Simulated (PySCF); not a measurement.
## Quadrupolar nuclei of `FC1(F)C=COC=C1` in NMR

C5H4F2O.
Z-matrix (Å and degrees, GFN2-xTB geometry), rows numbered from 1:
```
F 
C   1  1.3815
F   2  1.3817  1  102.60
C   2  1.4901  1  110.71  3   118.07
C   4  1.3306  2  120.92  1   123.51
O   5  1.3487  4  124.97  2    -0.11
C   6  1.3486  5  116.96  4     0.10
C   7  1.3305  6  124.97  5     0.00
H   4  1.0759  2  117.27  1   -56.57
H   5  1.0798  4  123.32  2   179.87
H   7  1.0797  6  111.70  5   179.98
H   8  1.0757  2  117.27  1    56.55
```

Computed at B3LYP/pcJ-1 (PySCF, non-relativistic):

```tsv
atom	environment	nucleus	spin I	Q (b)	CQ = χzz (MHz)	η
O6	cyclic ether oxygen	17O	5/2	-0.0256	-9.803	0.291
```

PQ = |CQ|√(1 + η²/3), νQ = 3|CQ|/[2I(2I − 1)], ν0 = |g|·7.62259 MHz/T·B with g(17O) = −0.75752: values at 16.45 T?

```json
{"atom": "O6", "PQ (MHz)": "9.941", "νQ (MHz)": "1.470", "ν0 (MHz)": "94.99", "νQ/ν0": "0.015"}
```

For O6: PQ = 9.803 × 1.0140, νQ = 9.803 × 0.1500, ν0 = 5.7742 MHz/T × 16.45 T.

For half-integer spins with νQ below a tenth of ν0, find the second-order shift of the centre of gravity of the central transition at 16.45 and 18.8 T.

δ = −(3/40)(PQ/ν0)² [I(I + 1) − 3/4]/[I²(2I − 1)²], in ppm:

```csv
site,16.45 T,18.8 T
17O at O6,-65.7,-50.3
```

Quadrupolar 1/T1 and linewidth for τc = 10 ps (extreme narrowing, isotropic tumbling)?

Rate = (3π²/10) PQ² τc (2I + 3)/[I²(2I − 1)], the same for T1 and T2; width = rate/π.

```tsv
site	spin factor (2I + 3)/[I²(2I − 1)]	1/T1 (s⁻¹)	T1 (ms)	linewidth (Hz)
17O at O6	0.320	936	1.07	298
```

Solvent, lattice and vibrations would change these gradients. Geometry: GFN2-xTB; no solvent, vibrations or thermal averaging. GFN2-xTB bond lengths can be off by several hundredths of an ångström, more for odd bonds, and the gradients follow them. With so small a basis the couplings can be 20 % off.

The B3LYP/pcJ-1 indirect spin-spin coupling run behind this (12 atoms in its input) took 51 s (wall time) on one thread of Arm Neoverse V1, with a peak memory of 1 GiB. The host was shared with other jobs.
